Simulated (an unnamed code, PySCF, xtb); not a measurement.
Stretching the B1–H2 bond in BF2H (SMILES FBF) (multiplicity 1 held, fragments rigid). Energies count from the point at 1.187 Å.
Geometry at that point (charge 0, multiplicity 1):
```xyz
4

B     -0.23542    -0.38536     0.08190
H     -0.84420    -1.38184     0.29368
F      0.89920    -0.13881     0.70492
F     -0.67460     0.50643    -0.78305
```

R- and RO- levels are restricted; in cc, def2 and unpolarised 6-31G sets they are followed outwards from rest. U- levels take the lowest unrestricted solution at each point, which mixes spins at long bonds. Active spaces are followed from a long bond inwards. Curves can end on different states.

Cores are frozen in the correlated methods. Rows in 6-31G* carry no dispersion term and start afresh at each structure (6-31G* with six Cartesian d functions). MP2/6-31G* freezes PySCF's default core.

Codes used: unnamed code (Gaussian orbitals); PySCF for 6-31G* rows; xtb for the GFN methods. Each number belongs to the level named beside it. The GFN methods have no spin term and hold the electronic entropy of 300 K.

```
level                                energy at R = 3.798 Å (kcal/mol)
-----------------------------------  --------------------------------
GFN2-xTB                                                       130.07
R-HF/cc-pVTZ                                                   189.24
U-PBE/cc-pVTZ                                                  108.09
R-r2SCAN/cc-pVTZ                                               145.36
U-r2SCAN/cc-pVTZ                                               107.97
R-wB97X-V/cc-pVTZ                                              169.86
R-MP2/6-31G*                                                   143.89
R-CCSD/cc-pVTZ                                                 123.44
FIC-MRCISD+Q on CASSCF(2,2)/cc-pVTZ                                 …
```

At so long a bond, restricted CCSD on a closed-shell reference ends too high, which is a failure of the method and not the bond's true energy.

What belongs in the gaps?


- FIC-MRCISD+Q on CASSCF(2,2)/cc-pVTZ, energy at R = 3.798 Å (kcal/mol): 113.17

Doubts at one or more of the structures used: a restricted determinant that unrestricted orbitals would lower (R-HF/cc-pVTZ, R-r2SCAN/cc-pVTZ, R-wB97X-V/cc-pVTZ, R-MP2/6-31G*, R-CCSD/cc-pVTZ); a spin-contaminated determinant (U-PBE/cc-pVTZ, U-r2SCAN/cc-pVTZ); other coupled-cluster roots lie near (R-CCSD/cc-pVTZ); T1 above 0.05 (R-CCSD/cc-pVTZ).

The unnamed code is a program for electronic structure.
